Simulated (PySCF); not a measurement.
A PySCF script (with the pyscf-properties extension) for the NMR shieldings of BBrH6NP, on a GFN2-xTB geometry:

```python
import basis_set_exchange as bse
import numpy as np
from pyscf import gto, dft
from pyscf.prop import nmr

atoms = """
N    -1.395717    0.817167   -0.274280
B    -1.963331   -0.432930   -0.235977
P     2.043234    0.289931    0.220361
Br   -0.826941   -1.929365   -0.048414
H    -1.917362    1.671430   -0.370658
H    -0.396667    0.970663   -0.206041
H    -3.119667   -0.591349   -0.314613
H     2.282997   -0.804907   -0.589851
H     3.392796    0.511535    0.446061
H     1.909540   -0.497520    1.350884
"""
names = dict.fromkeys(["N", "B", "P", "Br", "H"], "pcSseg-1")
basis = {el: gto.basis.parse(bse.get_basis(n, elements=[el], fmt="nwchem")) for el, n in names.items()}
mol = gto.M(atom=atoms, basis=basis, charge=0, verbose=0)
mf = dft.RKS(mol, xc="PBE0")
mf.grids.level = 2
mf.grids.alignment = dft.numint.BLKSIZE   # the property module wants whole blocks of grid points
mf.conv_tol = 1e-9
mf.kernel()

calc = nmr.RKS(mf)   # GIAO
C = mf.mo_coeff
Co = C[:, mf.mo_occ > 0]
resp = mf.gen_response(singlet=True, hermi=2)
def vind(x):   # induced exchange potential for any number of trial vectors
    d = np.einsum("pi,xij,qj->xpq", C, 2 * x.reshape(-1, C.shape[1], Co.shape[1]), Co, optimize=True)
    return np.einsum("xpq,pi,qj->xij", resp(d - d.transpose(0, 2, 1)), C, Co, optimize=True).ravel()
mo1, _ = nmr.rhf.solve_mo1(calc, with_cphf=vind)
sigma = calc.kernel(mo1)
for i, s in enumerate(sigma):   # ppm
    w = np.linalg.eigvalsh((s + s.T) / 2)
    print("%2d %-2s iso %8.1f  s11 %8.1f  s22 %8.1f  s33 %8.1f" % (i, mol.atom_pure_symbol(i), w.mean(), *w))
```

Q: Give the expected output.

A: 
```
 0 N  iso    138.8  s11     36.1  s22    180.2  s33    200.1
 1 B  iso     64.6  s11     32.7  s22     52.3  s33    108.8
 2 P  iso    597.7  s11    547.8  s22    608.3  s33    637.1
 3 Br iso   2460.4  s11   2014.8  s22   2654.2  s33   2712.2
 4 H  iso     27.1  s11     22.5  s22     24.0  s33     35.0
 5 H  iso     25.6  s11     17.2  s22     24.8  s33     34.7
 6 H  iso     26.5  s11     23.6  s22     25.1  s33     30.7
 7 H  iso     29.9  s11     23.9  s22     29.3  s33     36.3
 8 H  iso     29.9  s11     24.9  s22     25.4  s33     39.4
 9 H  iso     29.8  s11     24.1  s22     29.3  s33     36.1
```

These numbers come from an equivalent density-fitted implementation of the same equations, which agrees with the script to about 0.01 ppm for H and up to a few tenths of a ppm for heavy atoms, so last digits may differ.

Relativistic effects, spin–orbit coupling among them, are left out; they matter for Br and for the light atoms bonded to it.

Size and cost of the density-fitted run: 129 basis functions, 9.6 s wall time on 1 thread of an Arm Neoverse V2, shared host; peak memory 0.64 GiB.
